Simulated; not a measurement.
`C=N[SiH2]Cl` + NH₃ → `C=N[SiH2]N` + HCl at 600 K and 1 bar (ligand exchange at the Si–Cl bond).

Calculated with an electronic-structure code (gas phase, PBE0-D4/def2-TZVP geometries, no zero-point term in ΔE). CCSD(T)/CBS is the MP2 limit (def2-TZVPP, def2-QZVPP) plus CCSD(T) − MP2 in def2-TZVPP, frozen cores. This one scheme is used for every species. Each species was taken in one conformer, which may not be the lowest.

```tsv
species	CCSD(T)/CBS energy (Eh)	H − E (kJ/mol)	S (J/(mol·K))
`C=N[SiH2]Cl`	-844.05696	178.8	383.6
NH₃	-56.50880	112.4	219.5
`C=N[SiH2]N`	-440.16402	249.6	401.4
HCl	-460.38127	35.4	207.2
```

H − E and S are ideal-gas, rigid-rotor, harmonic terms from PBE0-D4/def2-TZVP, for one conformer and one mirror image of each species. 1 Eh = 2625.50 kJ/mol, R = 8.31446 J/(mol·K).

By hand: ΔE, ΔH, ΔS and ΔG.

ΔE = (-440.16402) + (-460.38127) − (-844.05696) − (-56.50880) = 0.02047 Eh = 53.7 kJ/mol. Δ(H − E) = 249.6 + 35.4 − 178.8 − 112.4 = -6.2, so ΔH = 47.5 kJ/mol. ΔS = 401.4 + 207.2 − 383.6 − 219.5 = 5.5 J/(mol·K). ΔG = 47.5 − 600 × (5.5)/1000 = 44.2 kJ/mol.

By hand: the equilibrium constant, and the temperature at which ΔG would vanish if ΔH and ΔS stayed fixed.

log₁₀ K = −ΔG/(RT ln 10) = -3.8. ΔG = 0 at ΔH/ΔS = 8636 K, far beyond where these terms or the molecules hold.

The number of gas molecules stays the same, so ΔS is small and ΔH decides. A doubt of 5 kJ/mol in ΔE shifts log₁₀ K by 0.4 here. Other conformers and mirror images would add mixing entropy, several J/(mol·K) or more a flexible species. These are equilibria of isolated gas molecules and say nothing of rates. Largest T1 diagnostic: 0.012 (customary marks: 0.02 for closed shells, 0.045 for open ones).

Wall-clock times of runs on species here (2 to 10 atoms): PBE0-D4/def2-TZVPP single point (4 runs), 0.2 to 3.5 s each; PBE0-D4/def2-TZVP relaxation (4 runs), 0.65 to 37 s each; MP2/def2-QZVPP single point (2 runs), 19 to 20 s each; PBE0-D4/def2-TZVP vibrational analysis (4 runs), 1.5 s to 2.3 min each. They ran on 2 threads of various AMD EPYC, Arm Neoverse and Intel Xeon processors (where recorded). Some hosts were shared with other jobs. The program was a development build.
